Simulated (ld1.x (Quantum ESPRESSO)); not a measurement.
# Cd ultrasoft: all-electron and pseudo phase curves

ld1.x (Quantum ESPRESSO) 7.5 input, shortened:

```
&input
   title='Cd', zed=48., rel=0, dft='BLYP', iswitch=3,
   config='[Kr] 4d10 5s2 5p0'
 /
 &inputp
   pseudotype=3, tm=.true., lloc=-2, rcloc=1.50,
   nlcc=.true., new_core_ps=.true.,
   which_augfun='PSQ', rmatch_augfun_nc=.true.
 /
6
4S  1  0   2.00   0.00  1.20  1.35  0.0
5S  2  0   2.00   0.00  1.20  1.35  0.0
4P  2  1   6.00   0.00  1.50  1.75  0.0
5P  3  1   0.00   0.00  1.50  1.75  0.0
4D  3  2  10.00   0.00  1.40  1.80  0.0
4D  3  2   0.00  -0.05  1.40  1.80  0.0
 &test
   configts(1)='4s2 4p6 4d10 5s2 5p0'
 /
```

The phase is arctan(r·u′/u) with u = r·R(r), unwrapped; energies in Ry, scanned from -9 to 5 Ry. A pole is an energy at which the radial function vanishes at the test radius. The pseudo phase is shifted by a multiple of π to meet the all-electron one at the reference energy, and phase errors are pseudo minus all-electron; the curves can meet again beyond the range given. Levels narrower than the energy grid can be missing from the lists of poles.

Problem. For each channel, where are the poles, and over which energies does the pseudopotential scatter like the atom?

Solution.

```
channel  radius (bohr)  reference energy (Ry)  poles, all-electron  poles, pseudo  unbroken range about the reference energy with phases within 0.05 rad  phase error 1 Ry above the reference energy (rad)
      s           1.96                  -0.39                -7.06          -7.06                                                        the whole range                                             -0.000
      p           1.96                  -0.09                -4.54          -4.54                                                        the whole range                                             -0.001
      d           1.96                  -0.92                -0.20          -0.20                                                        the whole range                                             +0.000
```

Phases in the s channel:

| E (Ry) | all-electron | pseudo |
| --- | --- | --- |
| -9.00 | 1.362 | 1.362 |
| -8.76 | 1.354 | 1.354 |
| -8.52 | 1.344 | 1.344 |
| -8.28 | 1.331 | 1.331 |
| -8.04 | 1.311 | 1.311 |
| -7.80 | 1.275 | 1.275 |
| -7.56 | 1.179 | 1.179 |
| -7.32 | 0.142 | 0.142 |
| -7.08 | -1.552 | -1.552 |
| -6.84 | -1.671 | -1.671 |
| -6.60 | -1.713 | -1.713 |
| -6.36 | -1.736 | -1.736 |
| -6.12 | -1.751 | -1.751 |
| -5.88 | -1.764 | -1.764 |
| -5.64 | -1.774 | -1.774 |
| -5.40 | -1.784 | -1.784 |
| -5.16 | -1.794 | -1.794 |
| -4.92 | -1.803 | -1.803 |
| -4.68 | -1.812 | -1.813 |
| -4.44 | -1.822 | -1.822 |
| -4.20 | -1.833 | -1.833 |
| -3.96 | -1.843 | -1.843 |
| -3.72 | -1.855 | -1.855 |
| -3.48 | -1.868 | -1.868 |
| -3.24 | -1.882 | -1.882 |
| -3.00 | -1.897 | -1.897 |
| -2.76 | -1.915 | -1.915 |
| -2.52 | -1.934 | -1.934 |
| -2.28 | -1.956 | -1.956 |
| -2.04 | -1.982 | -1.982 |
| -1.80 | -2.012 | -2.012 |
| -1.56 | -2.047 | -2.047 |
| -1.32 | -2.089 | -2.089 |
| -1.08 | -2.141 | -2.141 |
| -0.84 | -2.205 | -2.205 |
| -0.60 | -2.287 | -2.287 |
| -0.36 | -2.392 | -2.392 |
| -0.12 | -2.530 | -2.530 |
| 0.12 | -2.710 | -2.710 |
| 0.36 | -2.939 | -2.939 |
| 0.60 | -3.206 | -3.206 |
| 0.84 | -3.480 | -3.480 |
| 1.08 | -3.724 | -3.724 |
| 1.32 | -3.921 | -3.921 |
| 1.56 | -4.072 | -4.073 |
| 1.80 | -4.188 | -4.188 |
| 2.04 | -4.277 | -4.277 |
| 2.28 | -4.346 | -4.347 |
| 2.52 | -4.402 | -4.403 |
| 2.76 | -4.448 | -4.449 |
| 3.00 | -4.486 | -4.487 |
| 3.24 | -4.518 | -4.519 |
| 3.48 | -4.545 | -4.546 |
| 3.72 | -4.569 | -4.570 |
| 3.96 | -4.590 | -4.591 |
| 4.20 | -4.608 | -4.609 |
| 4.44 | -4.625 | -4.626 |
| 4.68 | -4.640 | -4.641 |
| 4.92 | -4.654 | -4.655 |

The calculation behind this needed 2.2 s of wall time on one thread (processor not recorded).
